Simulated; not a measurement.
The californium ion Cf61+, configuration [Ar] 3d10 4s1 4p6 4d1 5d1 (not the ground configuration).

Method: Dirac Kohn-Sham, PBEsol, spin-unpolarised, spherical densities, finite nucleus; open shells fill j = l - 1/2 first; Fermi nuclear charge, rms radius 5.84 fm (estimated from 0.836 A^(1/3) + 0.57 fm); computed with a radial shooting solver on a logarithmic mesh with Libxc functionals.

Energy parts (hartree):
total: -29916.3076
kinetic: 38723.8988
electron-nucleus: -73416.5451
Hartree: 5156.7738
exchange-correlation: -380.4351

Orbitals (lengths in bohr, moments of r in powers of bohr):
orbital,occ.,eigenvalue (hartree),<r>
1s1/2,2,-5098.817,0.01241
2s1/2,2,-1084.335,0.05112
2p1/2,2,-1054.145,0.04097
2p3/2,4,-860.3376,0.05200
3s1/2,2,-373.4501,0.1319
3p1/2,2,-359.8525,0.1232
3p3/2,4,-312.9204,0.1419
3d3/2,4,-292.1115,0.1216
3d5/2,6,-282.8285,0.1270
4s1/2,1,-177.8247,0.2641
4p1/2,2,-171.7112,0.2586
4p3/2,4,-155.7077,0.2856
4d3/2,1,-146.5686,0.2716
4d5/2,0,-143.3580,0.2788
5d3/2,1,-88.66421,0.4735
5d5/2,0,-87.17662,0.4825

The highest occupied level is 5d3/2 at -2412.7 eV. The configuration is held as typed, so some empty levels lie below it. The electron density at the nucleus is 1.021e+07 e/bohr^3.

The calculation behind this took 0.15 s of wall time on one thread (processor not recorded).
